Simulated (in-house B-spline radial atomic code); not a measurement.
Ionising Ac2+ with different functionals

Computed with a B-spline radial code for spherical atoms: four-component Dirac-Coulomb Hamiltonian, Fermi nucleus of rms radius 5.66974 fm, spin-restricted, spherical fractional occupations for the functionals, and exact exchange of hybrids averaged over the configuration. The ionisation energy is the difference of two self-consistent energies, [Rn] 7s1 → [Xe] 4f14 5d10 6s2 6p6, without Breit or QED terms; ε is the level of the shell that loses the electron (mean over j).

```tsv
method	rung	ΔSCF (eV)	-ε(7s) (eV)
B97-1	global hybrid	?	?
BHandHLYP	global hybrid	17.47	16.03
PBE0	global hybrid	17.38	15.31
wB97X	range-separated hybrid	?	?
```

(1) What does wB97X give?

(2) What does B97-1 give?

(3) Among the functionals, which spreads more, the ΔSCF values or the orbital energies?

(4) How do they compare with the NIST value?

Answers

(1) ΔSCF 17.30 eV, and -ε(7s) = 17.40 eV.

(2) ΔSCF 17.39 eV, and -ε(7s) = 15.20 eV.

(3) The orbital energies: ΔSCF values span about 0.16 eV and the orbital energies 2.20 eV; here energy differences depend much less on the functional than eigenvalues do.

(4) NIST lists 17.44 eV ± 0.006 (semi-empirical, ground level to ground level). Errors run from -0.13 to +0.03 eV; BHandHLYP is closest (+0.03 eV), but part of that can be cancellation, since the calculations leave out Breit-QED terms, spin polarisation.

Timing: 4 timed runs behind this took 5 to 25 s of wall time each, on one thread (processor not recorded).
